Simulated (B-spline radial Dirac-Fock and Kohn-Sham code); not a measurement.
**The M4-N45N45 Auger spectrum of Lr⁷⁺**

System: lawrencium as Lr⁷⁺ in the configuration [Rn] 5f10.

Calculated with a radial B-spline solver, using relaxed Dirac-Fock hole states (ΔSCF) with Breit and QED corrections and a finite nucleus. The two-hole levels come from diagonalising the Coulomb interaction among the jj configurations; intensities are independent-particle Coulomb rates. Kinetic energies are from the vacuum level. Electron correlation is not included. Open outer shells are spectators and are not coupled to the holes.

```
kinetic energy (eV)  J  leading jj holes (weight)  leading LS term (weight)  intensity (%)
             2606.1  0                N4N4 (1.00)                ³P0 (0.54)            8.5
             2620.0  2                N4N4 (1.00)                ³F2 (0.63)           25.8
             2692.4  4                N4N5 (1.00)                ¹G4 (0.84)           28.6
             2693.2  1                N4N5 (1.00)                ³P1 (1.00)            8.9
             2695.6  2                N4N5 (1.00)                ³P2 (0.51)           13.3
             2701.2  3                N4N5 (1.00)                ³F3 (1.00)           14.3
             2761.1  0                N5N5 (1.00)                ¹S0 (0.54)            0.1
             2772.9  2                N5N5 (1.00)                ¹D2 (0.48)            0.4
             2777.8  4                N5N5 (1.00)                ³F4 (0.84)            0.2
```

The strongest line, by its leading LS label ¹G4, lies at 2692.4 eV. The mean weight of the leading component is 1.00 in jj and 0.71 in LS coupling, so jj labels describe these levels better.

Run: 41 s of CPU time on 1 thread of Intel(R) Xeon(R) 6975P-C (shared host), peak memory 0.63 GiB.
